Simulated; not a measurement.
# Telling isomers of CH6BFN apart by their spectra

These gas-phase data were calculated for one isomer of CH6BFN at B3LYP-D3(BJ)/def2-SVP (harmonic, unscaled wavenumbers; equilibrium rotational constants with average atomic masses):

```
rotational constants            : 8.085, 7.443, 4.394 GHz
all wavenumbers above 1500 cm⁻¹ : 3576, 3554, 3435, 3189, 3100, 2387, 1613, 1606
dipole moment                   : 5.18 D (PBE0/def2-TZVPD)
```

Candidates:

(1) `[CH2][NH2+][BH2-]F`, a doublet
(2) `[CH2][B@H-]([NH3+])F`, a doublet

Problem. Assign the data to one candidate and say why.

Solution. Candidate (2). 1 mode lies between 2350 and 2900 cm⁻¹, one for each B–H bond, while (1) has 2.

The same quantities for all candidates:

|  | rotational constants (GHz) | wavenumbers above 1500 cm⁻¹ | dipole (D) | E above the lowest, B3LYP-D3(BJ)/def2-SVP (kcal/mol) |
| --- | --- | --- | --- | --- |
| (1) | 14.81, 4.932, 4.269 | 3544, 3462, 3301, 3165, 2487, 2420, 1605 | 4.56 | 15.4 |
| (2) | 8.085, 7.443, 4.394 | 3576, 3554, 3435, 3189, 3100, 2387, 1613, 1606 | 5.18 | 0.0 |

Harmonic stretches to hydrogen usually lie a few per cent above observed fundamentals. Each candidate is one conformer. Open shells are spin-unrestricted. Programs: an electronic-structure code.

Time and hardware: 6 timed runs behind this (inputs of 10 atoms) needed 5.4 to 73 s of wall time each (median 22 s), on 2 threads of Arm Neoverse V2. Launch command: `dft run input.yaml --threads 2 --pin off --max-ram 4350MiB --events-out events.jsonl --progress --plain --runs-dir runs`. The hosts were shared with other jobs. The program was a development build.
